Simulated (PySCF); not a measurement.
C2H8GaN (SMILES [CH3][Ga]([CH3])[NH2]), singlet, geometry from GFN2-xTB (such geometries of metal compounds can be far from the true shape).

Input for PySCF:
```python
from pyscf import gto, scf, dft, solvent

mol = gto.M(
    atom='''
Ga   -0.007613    0.004597   -0.007181
C    -1.478842   -1.387786   -0.184939
H    -1.051686   -2.366721   -0.415603
H    -2.187884   -1.126678   -0.973419
H    -2.031766   -1.480517    0.753206
C     0.145010    1.801208   -0.945111
H     0.398066    1.669015   -2.000028
H     0.924754    2.408539   -0.480144
H    -0.797772    2.351635   -0.900951
N     1.345046   -0.421530    1.142510
H     2.147372    0.157166    1.356623
H     1.422587   -1.284782    1.665651
''',
    basis='6-31g',
    charge=0,
    spin=0,
    verbose=4,
)

mf = dft.RKS(mol)
mf.xc = 'm062x'
mf = mf.PCM()
mf.with_solvent.method = 'C-PCM'
mf.with_solvent.eps = 7.4257
mf.kernel()
```

Problem. What is the computed dipole moment (M062X/6-31G, C-PCM(tetrahydrofuran) run with PySCF)?

Solution. 0.69 D

Problem. Predict the HOMO energy from M062X/6-31G, C-PCM(tetrahydrofuran).

Solution. -8.20 eV

Problem. Estimate the HOMO-LUMO gap that M062X/6-31G, C-PCM(tetrahydrofuran) returns for this input.

Solution. 9.01 eV

Problem. Predict the number of basis functions from M062X/6-31G, C-PCM(tetrahydrofuran).

Solution. 70
